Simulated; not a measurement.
Reaction (formal exchange of groups at the Si–C bond): `[SiH3]CC=S` + `C#COC` → `C#COC[SiH3]` + `CC=S`

Calculated with an electronic-structure code (gas phase, PBE0-D4/def2-TZVP geometries, no zero-point term in ΔE). CCSD(T)/CBS adds triple-zeta CCSD(T) − MP2 to the extrapolated MP2 energy (def2 sets, frozen cores). This one scheme is used for every species. Functionals use def2-TZVPP. B3LYP here is the variant with VWN-RPA as its local correlation; programs differ in this. HSE06 is defined as in plane-wave codes. Each species was taken in one conformer, which may not be the lowest.

```json
{"level": "B3LYP-D4", "ΔE (kcal/mol)": "5.3", "difference from CCSD(T)/CBS": "0.0"}
{"level": "HSE06-D4", "ΔE (kcal/mol)": "5.7", "difference from CCSD(T)/CBS": "0.4"}
{"level": "CAM-B3LYP-D4", "ΔE (kcal/mol)": "5.0", "difference from CCSD(T)/CBS": "-0.3"}
{"level": "ωB97X-V", "ΔE (kcal/mol)": "5.0", "difference from CCSD(T)/CBS": "-0.3"}
{"level": "revPBE", "ΔE (kcal/mol)": "5.2", "difference from CCSD(T)/CBS": "-0.1"}
{"level": "BLYP", "ΔE (kcal/mol)": "4.8", "difference from CCSD(T)/CBS": "-0.5"}
{"level": "PBE0", "ΔE (kcal/mol)": "5.6", "difference from CCSD(T)/CBS": "0.3"}
{"level": "B3LYP", "ΔE (kcal/mol)": "5.1", "difference from CCSD(T)/CBS": "-0.2"}
{"level": "r2SCAN0", "ΔE (kcal/mol)": "5.9", "difference from CCSD(T)/CBS": "0.6"}
{"level": "CAM-B3LYP", "ΔE (kcal/mol)": "4.9", "difference from CCSD(T)/CBS": "-0.4"}
{"level": "MP2/def2-SVP", "ΔE (kcal/mol)": "6.0", "difference from CCSD(T)/CBS": "0.7"}
{"level": "CCSD(T)/def2-SVP", "ΔE (kcal/mol)": "5.0", "difference from CCSD(T)/CBS": "-0.3"}
{"level": "HF/def2-TZVPP", "ΔE (kcal/mol)": "5.6", "difference from CCSD(T)/CBS": "0.3"}
{"level": "SCS-MP2/def2-TZVPP", "ΔE (kcal/mol)": "5.9", "difference from CCSD(T)/CBS": "0.6"}
{"level": "CCSD(T)/def2-TZVPP", "ΔE (kcal/mol)": "5.4", "difference from CCSD(T)/CBS": "0.1"}
{"level": "MP2/def2-QZVPP", "ΔE (kcal/mol)": "6.4", "difference from CCSD(T)/CBS": "1.1"}
{"level": "CCSD(T)/CBS", "ΔE (kcal/mol)": "5.3", "difference from CCSD(T)/CBS": "0"}
```

Largest T1 diagnostic among the species: 0.016.

Leaving LDA and LC-ωPBE aside and taking each functional with its dispersion term where it has one, the values, not all of them listed here, spread over 1.1 kcal/mol, from CAM-B3LYP-D4 to PBE-QIDH.

CCSD(T)/CBS has its own doubt, a few kJ/mol and more with outer-core shells, so smaller differences from it don't rank the levels.

Wall times of runs on species here (7 to 11 atoms): PBE0-D4/def2-TZVPP single point (4 runs), 1 to 4.8 s each on 2 to 4 threads; B3LYP-D4/def2-TZVPP single point (4 runs), 1.3 to 7.5 s each on 2 to 4 threads; CAM-B3LYP-D4/def2-TZVPP single point (4 runs), 1.1 to 7 s each on 2 to 4 threads; MP2/def2-QZVPP single point (3 runs), 7 to 34 s each on 2 to 4 threads; CCSD(T)/def2-QZVPP single point, 71 s on one NVIDIA H100 GPU, with 2 threads; PBE0-D4/def2-TZVP vibrational analysis (3 runs), 28 s to 3.3 min each on 2 to 4 threads. They ran on Arm Neoverse V1 or Arm Neoverse V2 (where recorded). Some hosts and some GPUs were shared, so the times are rough. The program was a development build.
